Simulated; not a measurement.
The thorium ion Th34+, 56 electrons, occupied as [Kr] 4d10 4f9 5d1 (not the ground configuration).

Method: Dirac Kohn-Sham, PBEsol, spin-unpolarised, spherical densities, finite nucleus; open shells fill j = l - 1/2 first; Fermi nuclear charge, rms radius 5.7848 fm; computed with a radial shooting solver on a logarithmic mesh with Libxc functionals.

Energy parts (hartree):
part                       energy
total                 -25907.1378
kinetic                31428.2324
electron-nucleus      -64110.1213
Hartree                 7180.3197
exchange-correlation    -405.5685

Orbitals (lengths in bohr, moments of r in powers of bohr; r(max) is where P^2 peaks; r(90%) holds 90 % of the orbital's charge):
| orbital | occ. | eigenvalue (hartree) | <r^2> | r(90%) | r(max) |
|---|---|---|---|---|---|
| 1s1/2 | 2 | -4072.294 | 0.0002789 | 0.0261 | 0.008455 |
| 2s1/2 | 2 | -789.4007 | 0.004121 | 0.0924 | 0.05022 |
| 2p1/2 | 2 | -763.0309 | 0.002849 | 0.0801 | 0.03601 |
| 2p3/2 | 4 | -636.8695 | 0.004015 | 0.0933 | 0.04469 |
| 3s1/2 | 2 | -229.3389 | 0.02652 | 0.224 | 0.1414 |
| 3p1/2 | 2 | -217.2422 | 0.02384 | 0.216 | 0.1310 |
| 3p3/2 | 4 | -188.1861 | 0.02990 | 0.240 | 0.1482 |
| 3d3/2 | 4 | -168.6701 | 0.02248 | 0.215 | 0.1141 |
| 3d5/2 | 6 | -162.6931 | 0.02409 | 0.222 | 0.1187 |
| 4s1/2 | 2 | -86.71831 | 0.1180 | 0.462 | 0.3114 |
| 4p1/2 | 2 | -81.26571 | 0.1170 | 0.463 | 0.3069 |
| 4p3/2 | 4 | -73.20315 | 0.1408 | 0.506 | 0.3385 |
| 4d3/2 | 4 | -64.43041 | 0.1369 | 0.508 | 0.3245 |
| 4d5/2 | 6 | -62.86993 | 0.1439 | 0.520 | 0.3334 |
| 4f5/2 | 6 | -51.60305 | 0.1271 | 0.504 | 0.2785 |
| 4f7/2 | 3 | -51.16938 | 0.1300 | 0.510 | 0.2821 |
| 5d3/2 | 1 | -34.68101 | 0.5113 | 0.951 | 0.6751 |
| 5d5/2 | 0 | -34.12783 | 0.5293 | 0.967 | 0.6884 |

The highest occupied level is 5d3/2 at -943.72 eV. The density falls to 0.001 e/bohr^3 at r = 1.36 bohr.

Time and hardware: the run behind this took 0.09 s on one thread (processor not recorded).
